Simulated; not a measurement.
A structure relaxed at PBE-D4/def2-SVP, charge 0, singlet:

Cartesian coordinates in Å:
```
Cu -0.2216 0.4914 -0.2334
C -0.9780 1.9720 -0.9757
O -1.4770 2.8916 -1.4497
C 0.5468 -1.0871 0.5413
H -0.2374 -1.7887 0.8995
H 1.1937 -0.8413 1.4110
H 1.1735 -1.6381 -0.1929
```

Problem. Give its formula, name or SMILES and point group.

Solution. Cu(CO)Me (C₂H₃CuO). Point group C3v (tolerance 0.1 Å).

Problem. Summarise the bond lengths by kind (pairs closer than 1.2 times the sum of covalent radii, bridged metal pairs left out).

Solution. 2 × C–Cu 1.82 to 1.92 Å; 1 × C–O 1.15 Å; 3 × C–H 1.11 Å. The metal has 2 neighbours: C 1.82 Å, C 1.92 Å.

The PBE-D4/def2-SVP relaxation behind this (7 atoms in its input) took 4.9 s of wall time on 4 threads of Arm Neoverse V1. The host was shared, so the time is rough. The program was a development build.
